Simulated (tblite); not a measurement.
Start geometry of `C[C@@](S(=O)(=O)Cl)(F)[C@@H](CC)F` from a force field or distance geometry (Å):
```
atom  x, y, z in Å
C1     2.850    0.228    0.580
C2     1.507   -0.500    0.454
C3     0.401    0.429    0.011
F4     0.792    0.972   -1.201
C5    -0.970   -0.247   -0.195
C6    -1.902    0.668   -1.009
F7    -0.798   -1.383   -0.949
S8    -1.704   -0.606    1.410
O9    -2.021    0.632    2.081
O10   -0.965   -1.650    2.089
Cl11  -3.541   -1.481    1.058
H12    3.144    0.646   -0.381
H13    2.769    1.049    1.316
H14    3.629   -0.457    0.912
H15    1.282   -0.942    1.436
H16    1.628   -1.317   -0.248
H17    0.303    1.279    0.706
H18   -1.472    0.877   -1.992
H19   -2.080    1.622   -0.488
H20   -2.857    0.190   -1.185
```

Task: What comes out of this run: tblite 0.8.0, GFN2-xTB geometry optimisation, gas phase?

Result: 
```
atom  x, y, z in Å
C1     2.7960    0.1829    0.7026
C2     1.5198   -0.5472    0.3014
C3     0.4151    0.4394   -0.0592
F4     0.7644    1.1188   -1.2126
C5    -0.9439   -0.2260   -0.2708
C6    -1.9512    0.5749   -1.0476
F7    -0.8288   -1.4988   -0.7447
S8    -1.6091   -0.4481    1.4449
O9    -1.8475    0.8445    2.0011
O10   -0.8266   -1.3753    2.1912
Cl11  -3.4070   -1.3080    1.1268
H12    3.1165    0.8513   -0.0932
H13    2.6340    0.7673    1.6053
H14    3.5889   -0.5345    0.8926
H15    1.1669   -1.1767    1.1180
H16    1.7091   -1.1795   -0.5683
H17    0.2904    1.2094    0.7141
H18   -1.5259    0.9044   -1.9951
H19   -2.2341    1.4444   -0.4587
H20   -2.8322   -0.0325   -1.2449
```

The energy falls by 0.308 eV over 98 L-BFGS steps, the largest force on an atom goes from 2.41 to 0.010 eV/Å, and the atoms move by 0.240 Å rms after alignment. The bond that changes most is C5–S8 (sp3 C–F carbon to sulfonyl sulfur), which lengthens by 0.052 Å. Bonds longer at the end by more than 0.005 Å: 4 of 19; shorter: 10. Among the angles that change most is F7–C5–S8, from 112.0° to 103.9°. Among the dihedrals that turn most is F4–C3–C5–F7, from 71° to 92°. Rotational constants go from 1464, 566.4, 505.2 to 1428, 598.7, 532.7 MHz. The orientation of the end geometry is arbitrary; only internal coordinates are fixed.

Hardware: one thread, Arm Neoverse V2 (aarch64), no GPU, shared host with 96 logical CPUs at a one-minute load of 33. Cost: 0.86 s of wall time.

Its GFN2-xTB frequencies are all real (lowest 32 cm⁻¹). The numbers are those of one conformer.

The numbers are calculated, not measured.
